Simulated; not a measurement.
Results of a calculation; reference values are marked as such.
Lu2+, 69 electrons, occupied as [Xe] 4f14 6s1 (the NIST ground configuration). Code: a radial shooting solver on a logarithmic mesh with Libxc functionals. Model: Dirac Kohn-Sham, PBE, spin-unpolarised, spherical densities, point nucleus.

Unscreened Slater integrals over Kohn-Sham orbitals (eV). Large and small components are both included.

| integral | value |
|---|---|
| F0(6s1/2,6s1/2) | 8.0004 |
| F0(6s1/2,4f7/2) | 10.420 |
| G3(6s1/2,4f7/2) | 0.40034 |
| F0(6s1/2,4f5/2) | 10.433 |
| G3(6s1/2,4f5/2) | 0.38820 |
| F0(6s1/2,5p3/2) | 9.8195 |
| G1(6s1/2,5p3/2) | 0.92570 |
| F0(4f7/2,4f7/2) | 35.148 |
| F2(4f7/2,4f7/2) | 16.437 |
| F4(4f7/2,4f7/2) | 10.262 |
| F6(4f7/2,4f7/2) | 7.3685 |
| F0(4f7/2,4f5/2) | 35.481 |
| F2(4f7/2,4f5/2) | 16.611 |
| F4(4f7/2,4f5/2) | 10.374 |
| G2(4f7/2,4f5/2) | 16.559 |
| G4(4f7/2,4f5/2) | 10.343 |
| G6(4f7/2,4f5/2) | 7.4286 |
| F0(4f7/2,5p3/2) | 21.052 |
| F2(4f7/2,5p3/2) | 6.8746 |
| G2(4f7/2,5p3/2) | 3.4768 |
| G4(4f7/2,5p3/2) | 2.6816 |
| F0(4f5/2,4f5/2) | 35.822 |
| F2(4f5/2,4f5/2) | 16.793 |
| F4(4f5/2,4f5/2) | 10.492 |
| F0(4f5/2,5p3/2) | 21.127 |
| F2(4f5/2,5p3/2) | 6.7998 |
| G2(4f5/2,5p3/2) | 3.3610 |
| G4(4f5/2,5p3/2) | 2.6063 |
| F0(5p3/2,5p3/2) | 17.371 |
| F2(5p3/2,5p3/2) | 9.3378 |

Run time: the run behind this took 0.25 s (wall time) on one thread of Arm Neoverse N1. The host was shared with other jobs, which can slow a run.
